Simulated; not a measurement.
Values are calculated unless marked as measured or tabulated.
Es35+, 64 electrons, occupied as [Kr] 4d10 4f14 5s2 5p1 5d1 (not the ground configuration). Code: a radial shooting solver on a logarithmic mesh with Libxc functionals. Model: scalar-relativistic Kohn-Sham, exchange-only B88, spin-polarised, spherical densities, finite nucleus; open shells are filled with parallel spins first (spin-orbit coupling, left out, can overturn this in heavy ions); Fermi nuclear charge, rms radius 5.85 fm (estimated from 0.836 A^(1/3) + 0.57 fm).

Local quantities along the radius. ELF = 1/(1 + alpha^2) is the electron localisation function; alpha = (tau - tau_W)/tau_unif compares the Pauli kinetic energy density with that of the uniform gas (summed over spins). tau is taken from the large components.

```
   r/bohr * ELF (the largest magnitude, 1, reaches the edge; | marks zero)
0.0006627 |                                                      *
0.0008561 |                                                      *
 0.001115 |                                                      *
 0.001452 |                                                      *
  0.00189 |                                                      *
 0.002442 |                                                      *
 0.003179 |                                                      *
  0.00414 |                                                      *
  0.00539 |                                                     *
 0.006963 |                                                   *
 0.009067 |                                             *
  0.01181 |                               *
  0.01525 |                   *
  0.01986 |                   *
  0.02586 |                               *
  0.03367 |                                        *
  0.04349 |                                      *
  0.05664 |                        *
  0.07375 |                   *
  0.09603 |                                 *
    0.124 |                                     *
   0.1615 |                     *
   0.2103 |                      *
   0.2739 |                                     *
   0.3538 |                                   *
   0.4606 |                    *
   0.5998 |                 *
   0.7748 |                *
    1.009 |  *
    1.314 *
    1.711 *
```

On this mesh the ELF has minima near r = 0.017, 0.065, 0.18 bohr, which separate the shells, and maxima near 0.038 (0.75), 0.11 (0.69), 0.31 (0.71), 0.68 (0.36).

Timing: the calculation behind this took 0.25 s (wall time) on one thread (processor not recorded).
